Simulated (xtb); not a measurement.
The aim was a calculation of C$_{2}$H$_{7}$Si, doublet, geometry from GFN2-xTB with GFN2-xTB (xtb 6.7.1).

Here is a job for xtb.
```
$ xtb mol.xyz --gfn 2 --chrg 0 --uhf 1 --json

# file mol.xyz
10
C    -1.56185121    0.49454230    0.03245206
Si   -0.00034788   -0.58210181    0.13677635
C     1.56896069    0.45505303   -0.12764603
H    -1.64262882    0.96231092   -0.94808898
H    -2.45903288   -0.09646820    0.18941523
H    -1.55484237    1.28825268    0.77435229
H    -0.06227941   -1.71333633   -0.79530449
H     1.56105374    0.92190253   -1.11191340
H     2.46231945   -0.15854174   -0.06224444
H     1.65762369    1.24773351    0.61007872
```

The log (banner, timings and long lists left out):

```
########################################################################
[ERROR] Program stopped due to fatal error
-2- reading geometry input 'mol.xyz' failed
-1- Error: Atom number missmatch in xyz file
 --> mol.xyz:1:1-2
  |
1 | 10
  | ^^ found 9 atoms in input
  |
########################################################################
```

Q: Diagnose this run.

A: The XYZ file lacks its comment line. The program stops before any SCF cycle: `-1- Error: Atom number missmatch in xyz file`. Mend: add the second line.
```diff
 10
+
```
The mended run converges to -9.50153 Eh.
